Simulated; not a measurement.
Reaction (formal exchange of groups at a Ge–Ga bond): `[CH3][GaH][GeH2][F]` + `CCF` → `FC[CH2][GeH2][F]` + `[CH3][GaH2]`

Calculated with an electronic-structure code (gas phase, PBE0-D4/def2-TZVP geometries, no zero-point term in ΔE). CCSD(T)/CBS is the MP2 limit (def2-TZVPP, def2-QZVPP) plus CCSD(T) − MP2 in def2-TZVPP, frozen cores. Functionals use def2-TZVPP. B3LYP here is the variant with VWN-RPA as its local correlation; programs differ in this. For Ga, Ge outer-core shells are correlated without core-valence functions, which leaves a few kJ/mol of doubt a bond. Scalar relativity is left out up to krypton. Each species was taken in one conformer, which may not be the lowest.

```json
{"level": "PBE0-D4", "ΔE (kJ/mol)": "54.3"}
{"level": "B3LYP-D4", "ΔE (kJ/mol)": "56.0"}
{"level": "PBE0", "ΔE (kJ/mol)": "55.2"}
{"level": "MP2/CBS(def2)", "ΔE (kJ/mol)": "43.1"}
```

Question: What does CCSD(T)/CBS give? (Best estimate.)

Answer: The calculation gave: +46.3 kJ/mol. The listed levels differ from it by 8.0, 9.7, 8.9, -3.2 kJ/mol.

Largest T1 diagnostic among the species: 0.012.

From PBE to PBE0 (25 % exact exchange), in def2-TZVPP and without D4, ΔE moves by −3.7 kJ/mol.

CCSD(T)/CBS has its own doubt, a few kJ/mol and more with outer-core shells, so smaller differences from it don't rank the levels.

Wall-clock times of runs on species here (7 to 11 atoms): PBE0-D4/def2-TZVPP single point (4 runs), 1.6 to 3.7 s each; CCSD(T)/def2-TZVPP single point (4 runs), 9.5 s to 5.7 min each. They ran on 2 to 4 threads of Arm Neoverse V1 or Arm Neoverse V2 (where recorded). Some hosts were shared, and the program was a development build.
